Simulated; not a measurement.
Consider the ligand exchange at the Si–C bond: `NCOC[SiH3]` + `OB(Cl)CF` → `FCB(Cl)O[SiH3]` + `COCN`.

Gas-phase electronic energies from the program, PBE0-D4/def2-TZVP geometries. CBS: MP2 limit from def2 TZ/QZ plus the TZ coupled-cluster correction, frozen cores. This one scheme is used for every species. DFT in def2-TZVPP. B3LYP here is the variant with VWN-RPA as its local correlation; programs differ in this. Each species was taken in one conformer, which may not be the lowest.

| level | ΔE (kcal/mol) | difference from CCSD(T)/CBS |
| --- | --- | --- |
| PBE-D4 | -25.2 | 3.8 |
| r2SCAN-D4 | -28.4 | 0.6 |
| PBE0-D4 | -26.6 | 2.4 |
| B3LYP-D4 | -29.2 | -0.2 |
| ωB97X-V | -28.3 | 0.7 |
| ωB97M-V | -28.1 | 0.9 |
| B2PLYP | -29.5 | -0.5 |
| PBE | -25.1 | 3.9 |
| r2SCAN | -28.4 | 0.6 |
| PBE0 | -26.4 | 2.6 |
| B3LYP | -28.9 | 0.1 |
| HF/def2-TZVPP | -33.7 | -4.7 |
| MP2/def2-TZVPP | -29.6 | -0.6 |
| SCS-MP2/def2-TZVPP | -30.4 | -1.4 |
| CCSD/def2-TZVPP | -29.4 | -0.4 |
| CCSD(T)/def2-TZVPP | -28.9 | 0.1 |
| HF/def2-QZVPP | -34.0 | -5.0 |
| MP2/def2-QZVPP | -29.8 | -0.8 |
| SCS-MP2/def2-QZVPP | -30.6 | -1.6 |
| HF/CBS(def2) | -34.1 | -5.1 |
| MP2/CBS(def2) | -29.7 | -0.7 |
| CCSD/CBS(def2) | -29.5 | -0.5 |
| CCSD(T)/CBS | -29.0 | 0 |

Largest T1 diagnostic among the species: 0.012.

From PBE to PBE0 (25 % exact exchange), in def2-TZVPP and without D4, ΔE moves by −1.4 kcal/mol. In def2-TZVPP, CCSD(T) changes the Hartree–Fock value by +4.8 kcal/mol (the triples alone add +0.5 kcal/mol) and MP2 changes it by +4.1 kcal/mol.

CCSD(T)/CBS has its own doubt, a few kJ/mol and more with outer-core shells, so smaller differences from it don't rank the levels.

Wall times of runs on species here (8 to 14 atoms): PBE-D4/def2-TZVPP single point (4 runs), 2.4 to 2.9 s each on 2 to 4 threads; wB97X-V/def2-TZVPP single point (4 runs), 6.5 to 8.5 s each on 2 to 4 threads; MP2/def2-QZVPP single point (3 runs), 19 to 33 s each on 2 to 4 threads; CCSD(T)/def2-TZVPP single point (4 runs), 16 s to 5.1 min each on 2 to 4 threads, plus one NVIDIA H100 GPU for one of the runs. They ran on AMD EPYC 7R13 or Arm Neoverse V2. The hosts and some GPUs were shared, and the program was a development build.
